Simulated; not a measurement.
Problem. The table gives one normalised radial function P(r) = r R(r) (large component) of Am+ in [Rn] 5f7 7s0.5 7p0.5 (r in bohr). Calculated with a radial shooting solver on a logarithmic mesh with Libxc functionals: Dirac Kohn-Sham, PBEsol, spin-unpolarised, spherical densities, finite nucleus; open shells fill j = l - 1/2 first; Fermi nuclear charge, rms radius 5.9048 fm.

r            P
0.0005291   0.0000
0.0006259   0.0000
0.0007345   0.0000
0.0008689   0.0000
0.00102     0.0000
0.001206    0.0000
0.001416    0.0000
0.001674    0.0000
0.001965    0.0000
0.002324    0.0000
0.00275     0.0000
0.003227    0.0000
0.003817    0.0000
0.004479    0.0000
0.005299    0.0000
0.006218    0.0000
0.007356    0.0001
0.008632    0.0001
0.01021     0.0002
0.01208     0.0003
0.01418     0.0006
0.01677     0.0011
0.01968     0.0018
0.02328     0.0032
0.02732     0.0054
0.03231     0.0092
0.03792     0.0151
0.04486     0.0249
0.05306     0.0403
0.06227     0.0622
0.07366     0.0953
0.08644     0.1386
0.1023      0.1972
0.12        0.2643
0.142       0.3406
0.1666      0.4083
0.1971      0.4574
0.2331      0.4634
0.2735      0.4110
0.3236      0.2840
0.3797      0.0968
0.4492     -0.1507
0.5271     -0.4037
0.6236     -0.6461
0.7318     -0.8183
0.8657     -0.9138
1.024      -0.9198
1.202      -0.8574
1.422      -0.7450
1.668      -0.6169
1.973      -0.4803
2.316      -0.3609
2.739      -0.2544
3.215      -0.1737
3.803      -0.1102
4.498      -0.0654
5.279      -0.0366
6.245      -0.0178
7.328      -0.0079
8.669      -0.0029
10.17      -0.0009
12.03      -0.0002
14.12      0.0000
16.71      0.0000

Which n and l does it have? It may be an empty orbital.

Solution. n = 5, l = 3: the number of nodes gives n - l - 1 = 1, the rise at small r points to l (for j = l - 1/2 the large component starts outside the nucleus as r^gamma with gamma = sqrt(l^2 - (Z/c)^2) = 2.92 and the r^(l+1) term takes over further out; the orbital of l - 1 with the same j starts with the same power, but with a larger coefficient, and does not steepen), and the extent must fit the shell. The curve is that of 5f5/2; the two j differ most near the nucleus, where j = l - 1/2 has the larger amplitude, and in heavy atoms j = l - 1/2 is also the more compact. 5f5/2: eigenvalue -9.584 eV, 1 radial node at r = 0.407 bohr, <r> = 1.33 bohr, 90 % of the charge inside 2.18 bohr.

Time and hardware: the run behind this took 0.25 s of wall time on one thread (processor not recorded).
